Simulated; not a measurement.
Results of a calculation; reference values are marked as such.
Species: Cf I. Configuration: [Rn] 5f10.5 7s1.5 (fractional occupations, a model configuration).

Level of theory: scalar-relativistic Kohn-Sham, LDA (Slater exchange, Perdew-Wang correlation), spin-polarised, spherical densities, finite nucleus; open shells are filled with parallel spins first (spin-orbit coupling, left out, can overturn this in heavy ions); Fermi nuclear charge, rms radius 5.84 fm (estimated from 0.836 A^(1/3) + 0.57 fm) (a radial shooting solver on a logarithmic mesh with Libxc functionals).

Energy parts (eV):
total: -895176.55
kinetic: 1081674.73
electron-nucleus: -2293546.65
Hartree: 330692.10
exchange-correlation: -13996.73

Orbitals (lengths in bohr, moments of r in powers of bohr):
| orbital | occ. | eigenvalue (eV) | <r^2> | <r^4> |
|---|---|---|---|---|
| 1s up | 1 | -135385.7 | 0.0002182 | 1.392e-07 |
| 1s down | 1 | -135385.7 | 0.0002182 | 1.392e-07 |
| 2s up | 1 | -25947.39 | 0.003231 | 0.00001844 |
| 2s down | 1 | -25947.36 | 0.003231 | 0.00001844 |
| 2p up | 3 | -21060.70 | 0.002993 | 0.00001795 |
| 2p down | 3 | -21060.67 | 0.002993 | 0.00001795 |
| 3s up | 1 | -6679.633 | 0.02072 | 0.0006486 |
| 3s down | 1 | -6679.209 | 0.02072 | 0.0006486 |
| 3p up | 3 | -5342.737 | 0.02280 | 0.0008131 |
| 3p down | 3 | -5342.294 | 0.02280 | 0.0008131 |
| 3d up | 5 | -4290.004 | 0.01909 | 0.0006333 |
| 3d down | 5 | -4289.642 | 0.01909 | 0.0006333 |
| 4s up | 1 | -1759.584 | 0.09432 | 0.01270 |
| 4s down | 1 | -1759.270 | 0.09432 | 0.01269 |
| 4p up | 3 | -1323.820 | 0.1121 | 0.01822 |
| 4p down | 3 | -1323.527 | 0.1120 | 0.01822 |
| 4d up | 5 | -923.3960 | 0.1213 | 0.02246 |
| 4d down | 5 | -923.0737 | 0.1213 | 0.02244 |
| 4f up | 7 | -513.0104 | 0.1159 | 0.02340 |
| 4f down | 7 | -512.5639 | 0.1159 | 0.02335 |
| 5s up | 1 | -399.4034 | 0.3883 | 0.2106 |
| 5s down | 1 | -398.0643 | 0.3875 | 0.2098 |
| 5p up | 3 | -260.2434 | 0.4999 | 0.3557 |
| 5p down | 3 | -258.5897 | 0.4988 | 0.3542 |
| 5d up | 5 | -124.6973 | 0.6807 | 0.6984 |
| 5d down | 5 | -122.8005 | 0.6795 | 0.6972 |
| 5f up | 7 | -2.8182 | 1.957 | 11.61 |
| 5f down | 3.5 | -1.0493 | 2.213 | 19.74 |
| 6s up | 1 | -54.9953 | 1.906 | 5.279 |
| 6s down | 1 | -53.2892 | 1.924 | 5.396 |
| 6p up | 3 | -23.1969 | 3.168 | 15.64 |
| 6p down | 3 | -21.9429 | 3.233 | 16.38 |
| 7s up | 1 | -3.8649 | 18.23 | 536.3 |
| 7s down | 0.5 | -3.4534 | 19.36 | 614.2 |

The highest occupied level is 5f down at -1.049 eV. The electron density at the nucleus is 1.144e+07 e/bohr^3 (large components only). The spin density at the nucleus is 96.4 e/bohr^3 (1s 0.3, 2s -2.6, 3s -11.2, 4s 8.0, 5s -41.4, 6s 34.8, 7s 108.3). The density falls to 0.001 e/bohr^3 at r = 4.92 bohr. Spin moment in Bohr magnetons: 4. Summed over all electrons, <r^2> = 87.04 bohr^2, which gives a Langevin (diamagnetic) susceptibility term of -68.9 x 10^-6 cm^3/mol.

The calculation behind this took 0.8 s of wall time on one thread (processor not recorded).
